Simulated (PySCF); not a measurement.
## Structure elucidation problem

The spectra below were simulated for a compound C$_{5}$H$_{7}$N$_{3}$.

1H NMR (300 MHz, computed): δ 9.17 (s, 2H), 2.51 (q, J = 8.2 Hz, 2H), 1.25 (t, J = 8.2 Hz, 3H).

13C{1H} NMR (computed): δ 153.9 (2C), 140.7, 28.8, 21.5.

- spin–spin couplings from B3LYP/pcJ-1 (spin–dipole term only in couplings to heteroatoms)
- GFN2-xTB structure
- shieldings: GIAO PBE0/pcSseg-1
- program: PySCF 2.14
- non-relativistic Hamiltonian, a single conformation, equivalent nuclei averaged, gas phase

Chemical shifts δ = σref − σ; TMS for 1H (31.72 ppm), 13C (186.93 ppm), all at this level.

Which of these isomers gave the spectra?
A. Cc1cnnc(C)n1
B. C=CCn1ccnn1
C. C=Cn1ncc(C)n1
D. C=CCn1nccn1
E. CCc1cnnnc1

## Answers

E. 

The formula gives 4 degrees of unsaturation (1 ring in the answer). 4 carbon signals for 5 carbons: some carbons are equivalent by symmetry or fast rotation. Carbon types of the structure: 1 × C, 2 × CH, 1 × CH2, 1 × CH3, which accounts for all hydrogens. δC 153.9: aromatic CH next to a ring nitrogen; the adjacent pyridine-type nitrogen withdraws density from it. δC 140.7: substituted aromatic carbon. δC 28.8: sp3 CH2 on an aromatic ring; aliphatic region, no heteroatom directly attached. δH 9.17: hydrogen on an aromatic CH next to a ring nitrogen; ring current plus the neighbouring ring nitrogen. δH 2.51: hydrogen on an sp3 CH2 on an aromatic ring; benzylic-type position, deshielded by the ring. The protons at 1.25 and 2.51 share a coupling of 8.2 Hz (vicinal).

The others: C=CCn1ccnn1 would give 5 carbon signals, not 4; Cc1cnnc(C)n1 would give 5 carbon signals, not 4; C=CCn1nccn1 would give 5 signals for carbon-bound and other non-exchanging H, not 3; C=Cn1ncc(C)n1 would give 5 carbon signals, not 4.

Multiplet labels drop couplings under 1 Hz and merge nearly equal ones. Unscaled 3J(H,H) at this level run about 10 % above measured values. Shifts are as computed. Against solution values, carbons near 30 ppm lie about +3 ppm off and those near 130 ppm about +5 ppm. Of 1211 compounds with measured shifts, 218 miss one by over three times the rms of a fit or turn the order of signals round; such compounds aren't used in these exercises.

Wall times with 15 atoms in the input: PBE0/pcSseg-1 NMR shielding (5 runs), 16 to 49 s each; B3LYP/pcJ-1 indirect spin-spin coupling, 3.2 min. They ran on one thread of various Arm Neoverse and Intel Xeon processors (where recorded). Each time covers all that its run computed. Some hosts were shared, so the times are rough.
